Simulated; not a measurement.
Program: an electronic-structure code. Geometries: PBE0-D4/def2-TZVP. ΔE: electronic, gas phase. CCSD(T)/CBS is the MP2 limit (def2-TZVPP, def2-QZVPP) plus CCSD(T) − MP2 in def2-TZVPP, frozen cores. Functionals use def2-TZVPP. B3LYP here is the variant with VWN-RPA as its local correlation; programs differ in this. For Ge outer-core shells are correlated without core-valence functions, which leaves a few kJ/mol of doubt a bond. Scalar relativity is left out up to krypton. One conformer a species, not always the lowest.

Consider the ligand exchange at the Si–C bond: `O[SiH2]C#C[SiH2]O` + `[NH2][GeH2][OH]` → `O[SiH2][NH][GeH2][OH]` + `C#C[SiH2]O`.

Problem. Is it downhill or uphill in electronic energy at CCSD(T)/CBS, and by how much? (Estimate.)

Solution. The program gave: Downhill: ΔE = -11.2 kcal/mol.

Problem. What do these levels give: r2SCAN-D4, B3LYP-D4, PBE, CCSD(T)/def2-TZVPP, HF/def2-QZVPP, HF/CBS(def2)? (An estimate is asked.)

Solution. The program gave: r2SCAN-D4 -10.2, B3LYP-D4 -10.9, PBE -8.1, CCSD(T)/def2-TZVPP -11.3, HF/def2-QZVPP -9.6, HF/CBS(def2) -9.6 kcal/mol.

Largest T1 diagnostic among the species: 0.012.

The D4 term adds −2.0 kcal/mol with B3LYP and −1.0 kcal/mol with PBE0; it sums over pairs of atoms, weighted by their polarisabilities, and B3LYP, whose exchange is more repulsive, gets the larger term. In def2-TZVPP, CCSD(T) changes the Hartree–Fock value by −1.7 kcal/mol (the triples alone add −0.1 kcal/mol) and MP2 changes it by −1.6 kcal/mol. From PBE to PBE0 (25 % exact exchange), in def2-TZVPP and without D4, ΔE moves by −0.9 kcal/mol.

Wall times of runs on species here (8 to 12 atoms): PBE0-D4/def2-TZVPP single point (4 runs), 2.5 to 4.8 s each on 2 to 4 threads, plus one NVIDIA H100 GPU for one of the runs; PBE0-D4/def2-TZVP vibrational analysis (3 runs), 89 s to 4.1 min each on 2 to 4 threads. They ran on AMD EPYC 7R13 or Arm Neoverse V1 (where recorded). Some hosts and some GPUs were shared with other jobs. The program was a development build.
